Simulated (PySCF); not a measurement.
Work out the structure from these simulated measurements.

Elements present: B, C and H. Monoisotopic mass: 55.0725 u (electron mass counted); charge -1.

* XPS: B1s 187.5, C1s 284.6, C1s 285.6 (×2) eV [ΔSCF SCAN, pcX-2 on the ionised atom, pcseg-1 elsewhere, spin-free X2C]
* 1H NMR: chemical shifts (computed TMS as zero) by class: 0.75 (3 H), -0.34 (2 H), -0.61 (2 H), -0.65 (1 H) ppm [GIAO PBE0/pcSseg-1]
* Rotational structure: rotational constants A, B, C: 15.171, 5.962, 5.281 GHz [PBE0-D3(BJ)/def2-SVP]
* Couplings: largest of the computed one-bond spin–spin couplings (means over like bonds): 13C–1H +165.3 (×2), 13C–1H +153.7 (×2), 13C–1H +139.4, 11B–1H +88.7 (×3), 13C–11B +56.0, 13C–13C +13.4, 13C–13C +12.1 (×2) Hz [B3LYP/pcJ-1, spin–dipole term left out for some pairs]
* 13C NMR: chemical shifts (computed TMS as zero) by class: 7.8 (2 C), 5.5 (1 C) ppm [GIAO PBE0/pcSseg-1]
* NMR, other nuclei: isotropic shieldings of nuclei other than C and H, by class: 132 (1 B) ppm [GIAO PBE0/pcSseg-1]

The electronic properties come from PySCF, for the isolated species, density fitting. Levels stand in brackets. Isolated species at its PBE0-D3(BJ)/def2-SVP geometry, gas phase. No diffuse functions stand in pcJ-1 and pcSseg-1, which bears on an anion's orbital energies. NMR values are class means; diastereotopic atoms form classes of their own.

**Question.** Which formula fits the mass and the elements?

**Answer.** C3H8B (calculated 55.0725). No other formula that holds each of these elements comes within 0.0003 u with a fitting electron parity and a possible valence count.

**Question.** What is the compound? Reason from the data.

**Answer.** Numbering: `[BH3-:1][CH:2]1[CH2:3][CH2:4]1`. 3 carbons fall into 2 classes; from least to most shielded: three-membered-ring carbon [C3/C4] (7.8 ppm, 2 C), ring sp3 carbon bound to boron [C2] (5.5 ppm). Hydrogen classes from least to most shielded: 3 H on a four-coordinate boron, B1 (0.75 ppm, a mean of values up to 1.4 ppm apart in this geometry), 2 H on 2 three-membered-ring carbons, C3/C4 (-0.34 ppm), 2 H on 2 three-membered-ring carbons, C3/C4 (-0.61 ppm), 1 H on an sp3 carbon bound to boron, C2 (-0.65 ppm). The other shieldings belong to: 132 ppm, four-coordinate boron [B1]. The couplings run between: +165.3 Hz, three-membered-ring carbon [C3] and its hydrogen (with 1 like pair); +153.7 Hz, three-membered-ring carbon [C3] and its hydrogen (with 1 like pair); +139.4 Hz, sp3 carbon bound to boron [C2] and its hydrogen; +88.7 Hz, four-coordinate boron [B1] and its hydrogen (with 2 like pairs); +56.0 Hz, sp3 carbon bound to boron [C2] and four-coordinate boron [B1]; +13.4 Hz, three-membered-ring carbon [C3] and three-membered-ring carbon [C4]; +12.1 Hz, sp3 carbon bound to boron [C2] and three-membered-ring carbon [C3] (with 1 like pair). The core levels belong to: B1s 187.5 eV, four-coordinate boron [B1]; C1s 284.6 eV, sp3 carbon bound to boron [C2]; C1s 285.6 eV, three-membered-ring carbon [C3/C4]. The optimised geometry has point group Cs and is an asymmetric top. Structure: `[BH3-]C1CC1`. Computed isomers that give other values at the same levels: `[BH3-]CC=C` (13C chemical shifts (computed TMS as zero) by class: 170.8 (1 C), 96.7 (1 C), 36.4 (1 C) ppm); `C=C[BH2-]C` (13C chemical shifts (computed TMS as zero) by class: 186.7 (1 C), 108.8 (1 C), 7.2 (1 C) ppm); `[BH3-]C(=C)C` (13C chemical shifts (computed TMS as zero) by class: 186.0 (1 C), 106.7 (1 C), 34.0 (1 C) ppm). The assignments are read from this structure; whether some other isomer fits the data as well wasn't checked.

Time and hardware: 7 timed runs behind this (inputs of 12 atoms) needed 5.8 to 15 s of wall time each (median 6.4 s), on one thread (processor not recorded). For example: PBE0/pcSseg-1 NMR shielding (4 runs), 5.8 to 6.4 s each; PBE0-D3(BJ)/def2-SVP geometry optimisation, 9.8 s; B3LYP/pcJ-1 indirect spin-spin coupling, 13 s. This isn't a like-for-like benchmark.
